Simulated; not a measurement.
The N5–H6 bond of BH6N (SMILES B.N) is stretched (multiplicity 1, the rest rigid).
Geometry at rest (charge 0, multiplicity 1):
```xyz
8

B      0.24111     0.71647     0.54143
H      1.06053     0.26654     1.30683
H      0.69017     1.54277    -0.21704
H     -0.78509     1.06009     1.07862
N     -0.18886    -0.56121    -0.42411
H     -0.58239    -1.31761     0.12826
H      0.61665    -0.92531    -0.92480
H     -0.88340    -0.28034    -1.11029
```

Frozen-core correlation.

The values were computed with Gaussian orbitals. Each number belongs to the level named beside it.

FIC-MRCISD+Q on CASSCF(2,2)/cc-pVTZ, total energies (hartree):

```json
[
 {"R (Å)": "1.016", "CASSCF": "-82.671012", "MRCISD": "-83.019555", "weight c² of the reference": "0.90399"},
 {"R (Å)": "1.778", "CASSCF": "-82.553782", "MRCISD": "-82.892780", "weight c² of the reference": "0.90146"},
 {"R (Å)": "3.251", "CASSCF": "-82.497506", "MRCISD": "-82.828819", "weight c² of the reference": "0.90035"}
]
```

**Question.** Add the Davidson correction (E_MRCISD − E_CASSCF)(1 − c²)/c² and give the energies above the first point at the three levels.

**Answer.** 
Corrections (hartree): -0.037018, -0.037056, -0.036669. Above the first point (kcal/mol):
- R = 1.778 Å: CASSCF 73.6, MRCISD 79.6, with the correction 79.5
- R = 3.251 Å: CASSCF 108.9, MRCISD 119.7, with the correction 119.9
